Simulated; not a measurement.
Two isomers of C4H4F6O: A = `FC(F)C(F)COC(F)(F)F`, B = `FCC(F)(F)OC(F)(F)CF`.

Calculated with an electronic-structure code (gas phase, PBE0-D4/def2-TZVP geometries, no zero-point term in ΔE). CCSD(T)/CBS adds triple-zeta CCSD(T) − MP2 to the extrapolated MP2 energy (def2 sets, frozen cores). Functionals use def2-TZVPP. One conformer a species, not always the lowest.

(1) Which isomer does CCSD(T)/CBS put lower? Give the gap. (Estimate.)

(2) Give E(B) − E(A) in kcal/mol with PBE-D4, BLYP-D4, LDA (SPW92), ωB97M-V, MP2/def2-TZVPP, HF/def2-TZVPP, PBE0-D4. (An estimate is asked.)

(3) Does the order hold for the free energy at 298.15 K (harmonic terms from PBE0-D4)? (Estimate.)

Largest T1 diagnostic: 0.012.

Answers

(1) Computed: A, by 6.1 kcal/mol.

(2) Computed: PBE-D4 6.2, BLYP-D4 5.0, LDA (SPW92) 6.7, ωB97M-V 6.0, MP2/def2-TZVPP 7.2, HF/def2-TZVPP 6.6, PBE0-D4 6.6. None reverses the order clearly.

(3) The calculation gave: Yes: G(B) − G(A) = +6.7 kcal/mol, for one conformer each. Modes under 60 cm⁻¹, often nearly free rotors, make the harmonic entropy too high.

Leaving LDA and LC-ωPBE aside and taking each functional with its dispersion term where it has one, the values, not all of them listed here, spread over 2.2 kcal/mol, from BLYP-D4 to PBE-QIDH. At CCSD(T), def2-SVP lies +0.9 kcal/mol from the extrapolated value and def2-TZVPP +0.5 kcal/mol.

Wall times of runs on species here (15 atoms): BLYP-D4/def2-TZVPP single point (2 runs), 3.3 to 3.6 s each; B97M-V/def2-TZVPP single point (2 runs), 3.4 to 6.5 s each; wB97M-V/def2-TZVPP single point (2 runs), 11 s each; PBE0-D4/def2-TZVP vibrational analysis (2 runs), 1.9 to 2.4 min each. They ran on one NVIDIA H100 GPU, with 4 threads of AMD EPYC 7R13. The hosts and some GPUs were shared, so the times are rough. The program was a development build.
